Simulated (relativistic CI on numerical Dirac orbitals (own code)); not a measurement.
## Electric-dipole lines of Th76+

Calculated at this level of theory: Dirac-Coulomb-Breit CI, separate exchange-only KLI orbitals for each configuration, QED by a radiative potential, unscaled Slater integrals (own radial code, finite nucleus).

Configurations in the expansion (outside the closed core [Ne]): 3s2 3p2, 3s2 3p 3d, 3s 3p3, 3s2 3d2, 3p4, 3s 3p2 3d, 3p2 3d2, 3s 3p 3d2, 3p3 3d, 3s2 3d 4s, 3s2 3d 4p, 3s2 3p 4s, 3s 3p 3d 4s, 3p3 4s, 3s2 3p 4p, 3s 3p 3d 4p. Levels of other configurations are missing.

```
λ vac (nm)                 Lower                  Upper   A (s⁻¹)        gf  Branching (%)
   0.95821   3s2 3p 3d 3F°_2 [6]      3s2 3d2 3F_2 [46]  1.23e+13  8.48e-01           29.2
   0.97636   3s2 3p 3d 3P°_2 [8]      3s2 3d2 3P_1 [73]  2.39e+13  1.02e+00           96.0
   0.97852      3s2 3p2 3P_0 [1]    3s2 3p 3d 3D°_1 [7]  2.84e+13  1.22e+00           99.9
   0.97974      3s2 3p2 3P_1 [2]   3s2 3p 3d 3D°_2 [25]  8.20e+12  5.90e-01           26.3
   0.98096      3s2 3p2 3P_1 [2]   3s2 3p 3d 3P°_1 [23]  2.34e+13  1.01e+00           92.8
   0.98096   3s2 3p 3d 3P°_2 [8]      3s2 3d2 3P_2 [72]  1.88e+13  1.35e+00           73.0
   0.98167   3s 3p2 3d 3D_2 [11]   3s 3p 3d2 3D°_2 [77]  2.50e+13  1.80e+00           83.9
   0.98439   3s2 3p 3d 3F°_3 [9]      3s2 3d2 1G_4 [71]  1.94e+13  2.54e+00           95.6
   0.98548      3s 3p3 3D°_1 [5]    3s 3p2 3d 3D_1 [44]  2.69e+13  1.18e+00           88.2
   0.98697   3s 3p2 3d 3D_3 [12]   3s 3p 3d2 3F°_4 [98]  2.00e+13  2.62e+00           95.5
   0.98868      3s2 3p2 1D_2 [3]   3s2 3p 3d 3D°_2 [25]  2.29e+13  1.68e+00           73.7
   0.98889      3s 3p3 3P°_2 [4]    3s 3p2 3d 3D_2 [42]  1.86e+13  1.36e+00           83.4
   0.98956   3s 3p2 3d 3D_2 [13]  3s 3p 3d2 3G°_3 [100]  1.59e+13  1.63e+00           84.0
   0.99101   3s 3p2 3d 3D_2 [13]   3s 3p 3d2 3F°_2 [99]  1.76e+13  1.30e+00           75.6
   0.99137   3s2 3p 3d 3P°_2 [8]      3s2 3d2 3F_3 [70]  8.38e+12  8.64e-01           33.5
   0.99358   3s2 3p 3d 3F°_3 [9]      3s2 3d2 3F_3 [70]  1.58e+13  1.63e+00           63.1
   0.99399   3s 3p2 3d 3D_3 [12]   3s 3p 3d2 5D°_3 [94]  1.75e+13  1.81e+00           95.2
   0.99941      3s2 3p2 1D_2 [3]   3s2 3p 3d 3F°_3 [22]  1.24e+13  1.30e+00           99.9
   0.99953      3s 3p3 3P°_2 [4]    3s 3p2 3d 3D_3 [38]  1.11e+13  1.16e+00           81.4
    1.0082   3s2 3p 3d 3D°_1 [7]      3s2 3d2 3F_2 [46]  2.96e+13  2.26e+00           70.3
    1.0219  3s2 3p 3d 3F°_4 [29]   3s 3p2 3d 3F_4 [143]  1.75e+13  2.46e+00           70.7
    1.0225   3s2 3p 3d 3F°_3 [9]    3s 3p2 3d 3D_2 [66]  1.25e+13  9.76e-01           73.2
    1.0237   3s 3p2 3d 3D_2 [11]   3s 3p 3d2 5G°_3 [69]  1.24e+13  1.37e+00           98.7
    1.0263  3s2 3p 3d 3D°_2 [25]   3s 3p2 3d 3F_2 [132]  2.51e+13  1.98e+00           52.7
    1.0277   3s2 3p 3d 3F°_2 [6]    3s 3p2 3d 3D_1 [41]  1.53e+13  7.27e-01           89.3
    1.0283      3s2 3p2 1D_2 [3]      3s 3p3 3P°_1 [21]  1.50e+13  7.11e-01           78.0
    1.0289   3s2 3p 3d 3F°_2 [6]    3s 3p2 3d 3G_3 [40]  1.34e+13  1.48e+00           87.1
    1.0309  3s2 3p 3d 3F°_3 [22]   3s 3p2 3d 3F_3 [129]  1.95e+13  2.17e+00           56.5
    1.0487     3s2 3d2 3F_2 [46]  3s 3p 3d2 3G°_3 [164]  3.12e+13  3.60e+00           67.2
    1.0529   3s2 3p 3d 3P°_2 [8]    3s 3p2 3d 3D_3 [56]  8.49e+12  9.88e-01           87.8
```

Terms are leading LS components. Brackets give the number of a level in order of energy, since labels repeat. The list gives strong lines, with weight on those to low levels, without lines whose two gauges differ by over a factor of 2.5, among the lowest 200 of 552 levels, so that lines to higher ones, which can be the strongest, are missing. Levels whose partners in the same complex of configurations lie outside the list can be far off, and so can their lines. Rates are taken at the computed energies, electric ones in the length gauge.

At this charge energies of transitions that change n are usually good to better than 1 %, and those within a shell (Δn = 0) to a few per cent.

**Question.** From the table, what is the radiative lifetime of 3s2 3d2 3F_2?

**Answer.** The listed rates from this level add up to about 4.19e+13 s⁻¹, 100 % of its decay; with all channels τ = 2.37e-14 s.

LS names give the leading component of a level, which can be under half, so a name can repeat, a term be missing and a line seem to break the LS rules.

The run behind this took 0.47 s on one thread (processor not recorded).
